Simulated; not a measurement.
The chlorine ion Cl9+, 8 electrons, occupied as [He] 2s2 2p4.

Calculated with a radial shooting solver on a logarithmic mesh with Libxc functionals: scalar-relativistic Kohn-Sham, MS2 meta-GGA, spin-polarised, spherical densities, finite nucleus; open shells are filled with parallel spins first; meta-GGA in the generalised Kohn-Sham scheme; Fermi nuclear charge, rms radius 3.3654 fm.

Energy parts (Ry):
| part | energy |
|---|---|
| total | -837.99198 |
| kinetic | 842.61157 |
| electron-nucleus | -1841.33182 |
| Hartree | 203.48094 |
| exchange-correlation | -42.75268 |

Orbitals (lengths in bohr, moments of r in powers of bohr; r(90%) holds 90 % of the orbital's charge):
orbital  occ.  eigenvalue (Ry)  r(90%)
1s up       1        -224.0397   0.162
1s down     1        -223.6401   0.162
2s up       1        -36.63072   0.643
2s down     1        -35.76089   0.650
2p up       3        -32.40702   0.608
2p down     1        -31.43925   0.617
3s up       0        -12.73745    1.58
3s down     0        -12.54772    1.60
3p up       0        -11.56827    1.62
3p down     0        -11.37888    1.64

The highest occupied level is 2p down at -427.75 eV. Spin moment in Bohr magnetons: 2. The spin density at the nucleus is 0.653 e/bohr^3 (1s -3.625, 2s 4.277). The density falls to 0.001 e/bohr^3 at r = 1.28 bohr. Summed over all electrons, <r^2> = 1.119 bohr^2, which gives a Langevin (diamagnetic) susceptibility term of -0.886 x 10^-6 cm^3/mol.

Cost: the calculation behind this needed 0.09 s of wall time on one thread (processor not recorded).
